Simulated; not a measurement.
Reactions of C$_{2}$H$_{5}$AlCl$_{2}$ (`C[CH2][Al]([Cl])[Cl]`).

Program: an electronic-structure code. Geometries: PBE0-D4/def2-TZVP. ΔE: electronic, gas phase. CBS: MP2 limit from def2 TZ/QZ plus the TZ coupled-cluster correction, frozen cores. This one scheme is used for every species. def2 core potentials past Kr. For Br, I, In outer-core shells are correlated without core-valence functions, which leaves a few kJ/mol of doubt a bond. Scalar relativity is left out up to krypton. Each species was taken in one conformer, which may not be the lowest.

**Question.** Order these by ΔE at CCSD(T)/CBS, lowest first. (Estimate.)
A. `C[CH2][Al]([Cl])[Cl]` + `O[SiH2]CS` → `CO[SiH2]CS` + `[CH3][Al]([Cl])[Cl]`
B. `C[CH2][Al]([Cl])[Cl]` + `OBS` → `CCOBS` + `[Cl][AlH][Cl]`
C. `C[CH2][Al]([Cl])[Cl]` + `ClC1=C[SiH2]1` → aluminium trichloride + `CCC1=C[SiH2]1`
D. `C[CH2][Al]([Cl])[Cl]` + `O[Si]([SiH3])(Cl)Cl` → `CO[Si]([SiH3])(Cl)Cl` + `[CH3][Al]([Cl])[Cl]`
E. `C[CH2][Al]([Cl])[Cl]` + HBr → `[Cl][Al]([Cl])[Br]` + ethane
F. `C[CH2][Al]([Cl])[Cl]` + NH₃ → `[NH2][Al]([Cl])[Cl]` + ethane
G. `C[CH2][Al]([Cl])[Cl]` + `C#[C][InH][NH2]` → `C#[C][Al]([Cl])[Cl]` + `C[CH2][InH][NH2]`
H. `C[CH2][Al]([Cl])[Cl]` + `[SiH3][SiH2]I` → `[Cl][Al]([Cl])[I]` + `CC[SiH2][SiH3]`

**Answer.** C (-1.98 eV), E (-1.65 eV), F (-1.02 eV), H (-0.53 eV), G (-0.06 eV), D (+0.35 eV), A (+0.44 eV), B (+0.74 eV).

Largest T1 diagnostic: 0.016, for `C#[C][InH][NH2]`.

Wall times of runs on species here (2 to 14 atoms): PBE0-D4/def2-TZVP relaxation (23 runs), 2.1 to 50 s each on 2 to 4 threads, plus one NVIDIA H100 GPU for one of the runs; PBE0-D4/def2-TZVP vibrational analysis (20 runs), 3.5 s to 3.5 min each on 2 to 4 threads. They ran on various AMD EPYC, Arm Neoverse and Intel Xeon processors (where recorded). Some hosts and some GPUs were shared, so the times are rough. The program was a development build.
